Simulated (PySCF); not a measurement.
PySCF input:

```python
from pyscf import gto, scf, dft

mol = gto.M(
    atom='''
    As    0.00000000    0.00000000    0.00000000
    ''',
    basis='def2-tzvpd',
    charge=-1,
    spin=2,
    symmetry='D2h',
    verbose=4,
)

mf = dft.UKS(mol, xc='m062x').density_fit(auxbasis='def2-universal-jkfit')
mf.grids.level = 4
mf.conv_tol = 1e-9
mf.max_cycle = 100
mf.max_memory = 1500
mf.kernel()
if not mf.converged:
    mf = mf.newton()
    mf.kernel(mf.make_rdm1())
mf.analyze()
```

Which total energy does the run end on?

-2235.84275 Eh (M06-2X/def2-TZVPD).
